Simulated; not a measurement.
Start from `CC(C)OB(S)Cl` and change one atom or group to get `CC(C)O[SiH2]Cl`.

PBE0-D4/def2-TZVP geometries, multiplicity 1. Each molecule was computed in one conformer, which needn't be the lowest.

| property | `CC(C)OB(S)Cl` |
| --- | --- |
| size of the dipole moment (B3LYP/def2-TZVPP) / D | 1.71 |
| HOMO energy (B3LYP/def2-TZVPP) / eV | -7.36 |
| HOMO energy (PBE/def2-TZVPP) / eV | -6.38 |
| HOMO energy (PBE0/def2-TZVPP) / eV | -7.62 |
| LUMO energy (B3LYP/def2-TZVPP) / eV | -0.07 |
| LUMO energy (PBE0/def2-TZVPP) / eV | 0.11 |

Task: What does the change do to each property? (Estimate.)

Result: the program gave:
```
                                        property  `CC(C)O[SiH2]Cl`  shift
size of the dipole moment (B3LYP/def2-TZVPP) / D              1.76   0.05
             HOMO energy (B3LYP/def2-TZVPP) / eV             -8.26  -0.90
               HOMO energy (PBE/def2-TZVPP) / eV             -7.01  -0.63
              HOMO energy (PBE0/def2-TZVPP) / eV             -8.50  -0.88
             LUMO energy (B3LYP/def2-TZVPP) / eV              0.36   0.43
              LUMO energy (PBE0/def2-TZVPP) / eV              0.57   0.46
```

With PBE0 the HOMO falls by 0.88 eV and the LUMO rises by 0.46 eV, so the gap widens by about 1.34 eV. PBE moves the HOMO by -0.63 eV and ωB97M-V by -1.04 eV. Dipoles are sizes alone; their direction can turn.

B3LYP here is the variant with VWN-RPA as its local correlation; programs differ in this.

Positive LUMOs are unbound, so they and the gaps depend on the basis.

Wall-clock times of runs on species here (15 atoms): PBE0-D4/def2-TZVPP single point (2 runs), 4.1 to 9.5 s each; wB97M-V/def2-TZVPP single point (2 runs), 4.4 to 15 s each; PBE0-D4/def2-TZVP relaxation (2 runs), 39 s to 2.9 min each. They ran on one NVIDIA H100 GPU, with 2 threads of AMD EPYC 7R13. The hosts and some GPUs were shared, so the times are rough. The program was a development build.
